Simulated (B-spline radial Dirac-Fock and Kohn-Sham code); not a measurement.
**Scattering functions of Cm⁵⁹⁺**

System: Cm⁵⁹⁺, [Kr] 4d1.

Method: relativistic Hartree-Fock (Dirac-Fock) wave functions, averaged over the configuration. Computed with a radial B-spline solver. f₀ is the Fourier transform of the spherical electron density, S the Waller-Hartree incoherent function, and s = sin θ/λ.

```
s (Å⁻¹)      f₀       S
      0  37.000   0.000
   0.05  36.978   0.022
    0.1  36.911   0.087
   0.15  36.799   0.194
    0.2  36.644   0.342
   0.25  36.447   0.530
    0.3  36.208   0.756
   0.35  35.930   1.016
    0.4  35.614   1.308
   0.45  35.261   1.630
    0.5  34.875   1.978
    0.6  34.009   2.739
    0.7  33.036   3.567
    0.8  31.978   4.439
    0.9  30.857   5.334
      1  29.692   6.236
    1.1  28.506   7.133
    1.2  27.316   8.016
    1.4  24.990   9.722
    1.6  22.816  11.330
    1.8  20.851  12.830
      2  19.116  14.216
    2.5  15.685  17.163
      3  13.138  19.495
    3.5  11.064  21.458
      4   9.314  23.200
      5   6.803  26.135
      6   5.469  28.399
```

f₀ starts at the number of electrons, 37, and has fallen to half at s ≈ 2.09 Å⁻¹. The sum of ⟨r²⟩ over the electrons is 1.217 bohr².
